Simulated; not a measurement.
Species: Hs15+. Configuration: [Rn] 5f7. Calculated with a radial shooting solver on a logarithmic mesh with Libxc functionals: non-relativistic Kohn-Sham, LDA (Slater exchange, VWN5 correlation), spin-polarised, spherical densities, point nucleus; open shells are filled with parallel spins first (spin-orbit coupling, left out, can overturn this in heavy ions); relativity is left out, which matters for an element this heavy.

X-ray form factor f0, the Fourier transform of the density (f0(0) = 93):

sin(theta)/lambda (1/angstrom),f0 (electrons)
0.05,92.534
0.1,91.168
0.15,89.001
0.2,86.180
0.25,82.878
0.3,79.279
0.4,71.839
0.5,64.842
0.6,58.717
0.8,49.001
1,41.689
1.25,34.856
1.5,29.748
2,21.893

Timing: the calculation behind this took 0.17 s of wall time on one thread (processor not recorded).
